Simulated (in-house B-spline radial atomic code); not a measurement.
Whole-atom quantities along the 77-electron series, configuration [Xe] 4f14 5d9. Computed with a B-spline radial code for spherical atoms: non-relativistic Hartree-Fock, average of the configuration, point nuclei.

For ions that NIST doesn't list, the configuration is carried over from the isoelectronic series.

This level leaves out relativity, spin-orbit splitting included, which matters for heavy ions.

| ion | Z | E/Z² (Eh) | Σ<r²> (bohr²) | n(0)/Z³ (bohr⁻³) | Lamb diamagnetic shielding (ppm) | repulsion over attraction |
| --- | --- | --- | --- | --- | --- | --- |
| Np16+ | 93 | -3.0362 | 16.551 | 0.72184 | 11733.4 | 0.14567 |
| Pu17+ | 94 | -3.0472 | 15.816 | 0.72211 | 11888.4 | 0.14464 |
| Am18+ | 95 | -3.0581 | 15.134 | 0.72239 | 12043.4 | 0.14362 |
| Cm19+ | 96 | -3.0688 | 14.499 | 0.72266 | 12198.3 | 0.1426 |
| Bk20+ | 97 | -3.0794 | 13.908 | 0.72292 | 12353.2 | 0.14159 |
| Cf21+ | 98 | -3.0898 | 13.356 | 0.72318 | 12508.1 | 0.14059 |
| Es22+ | 99 | -3.1 | 12.839 | 0.72344 | 12662.9 | 0.13959 |
| Fm23+ | 100 | -3.1101 | 12.354 | 0.72369 | 12817.6 | 0.1386 |
| Md24+ | 101 | -3.12 | 11.898 | 0.72394 | 12972.4 | 0.13762 |
| No25+ | 102 | -3.1298 | 11.469 | 0.72418 | 13127.1 | 0.13664 |
| Lr26+ | 103 | -3.1395 | 11.064 | 0.72443 | 13281.7 | 0.13568 |
| Rf27+ | 104 | -3.149 | 10.682 | 0.72466 | 13436.4 | 0.13472 |
| Db28+ | 105 | -3.1583 | 10.32 | 0.7249 | 13591 | 0.13377 |
| Sg29+ | 106 | -3.1675 | 9.9783 | 0.72513 | 13745.6 | 0.13283 |
| Bh30+ | 107 | -3.1766 | 9.6539 | 0.72536 | 13900.1 | 0.1319 |
| Hs31+ | 108 | -3.1856 | 9.3461 | 0.72558 | 14054.7 | 0.13098 |
| Mt32+ | 109 | -3.1944 | 9.0535 | 0.7258 | 14209.2 | 0.13006 |
| Ds33+ | 110 | -3.2031 | 8.7752 | 0.72602 | 14363.7 | 0.12916 |
| Rg34+ | 111 | -3.2117 | 8.5102 | 0.72623 | 14518.2 | 0.12827 |
| Cn35+ | 112 | -3.2201 | 8.2577 | 0.72644 | 14672.6 | 0.12738 |
| Fl37+ | 114 | -3.2367 | 7.7867 | 0.72686 | 14981.5 | 0.12564 |
| Mc38+ | 115 | -3.2448 | 7.5669 | 0.72706 | 15136 | 0.12479 |
| Lv39+ | 116 | -3.2528 | 7.3566 | 0.72726 | 15290.4 | 0.12394 |
| Ts40+ | 117 | -3.2607 | 7.1554 | 0.72746 | 15444.8 | 0.1231 |
| Og41+ | 118 | -3.2684 | 6.9626 | 0.72765 | 15599.1 | 0.12227 |

**Question.** With what power of Z does the column «Σ<r²> (bohr²)» change over this range?

**Answer.** A fit of the logarithm of its size against log Z from Z = 93 to 118 has slope -3.61. Unscreened non-relativistic hydrogenic orbitals would give -2.

Time and hardware: 25 timed runs behind this took 0.07 to 0.13 s of wall time each (median 0.11 s), on one thread (processor not recorded).
